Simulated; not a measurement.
Reactions of C2H9BGe (`[BH2][GeH]([CH3])[CH3]`).

Gas-phase electronic energies from the program, PBE0-D4/def2-TZVP geometries. CCSD(T)/CBS is the MP2 limit (def2-TZVPP, def2-QZVPP) plus CCSD(T) − MP2 in def2-TZVPP, frozen cores. This one scheme is used for every species. DFT in def2-TZVPP. For Ge outer-core shells are correlated without core-valence functions, which leaves a few kJ/mol of doubt a bond. Scalar relativity is left out up to krypton. One conformer a species, not always the lowest.

| reaction | CCSD(T)/CBS(def2) (eV) |
| --- | --- |
| `[BH2][GeH]([CH3])[CH3]` → `CC[BH][GeH3]` | 0.12 |
| `[BH2][GeH]([CH3])[CH3]` → `BC` + `[CH3][GeH]` | ? |
| `[BH2][GeH]([CH3])[CH3]` + `[AlH2][SH]` → `B[S][AlH2]` + `[CH3][GeH2][CH3]` | -1.02 |
| `[BH2][GeH]([CH3])[CH3]` + `C#N` → `[CH3][GeH]([CH3])[C]#N` + BH₃ | ? |
| `[BH2][GeH]([CH3])[CH3]` + H–F → `[BH2][GeH]([CH3])[F]` + CH₄ | -0.84 |
| `[BH2][GeH]([CH3])[CH3]` → `B[CH](C)[GeH3]` | 0.01 |
| `[BH2][GeH]([CH3])[CH3]` + `BCC#C` → `C#[C][GeH]([CH3])[CH3]` + `BCB` | -0.88 |
| `[BH2][GeH]([CH3])[CH3]` + `CNC=N` → `CNC(C)=N` + `[BH2][GeH2][CH3]` | 0.02 |

Question: Fill in the missing values. (Estimate.)

Answer: the program gave: `[BH2][GeH]([CH3])[CH3]` → `BC` + `[CH3][GeH]`: +1.38 eV; `[BH2][GeH]([CH3])[CH3]` + `C#N` → `[CH3][GeH]([CH3])[C]#N` + BH₃: -0.51 eV.

Largest T1 diagnostic: 0.014, for `C#N`.

Wall-clock times of runs on species here (2 to 13 atoms): PBE0-D4/def2-TZVPP single point (20 runs), 0.15 to 9 s each on 2 to 4 threads, plus one NVIDIA H100 GPU for one of the runs; PBE0-D4/def2-TZVP vibrational analysis (14 runs), 1.2 s to 4.2 min each on 2 to 4 threads. They ran on various AMD EPYC, Arm Neoverse and Intel Xeon processors (where recorded). Some hosts and some GPUs were shared with other jobs. The program was a development build.
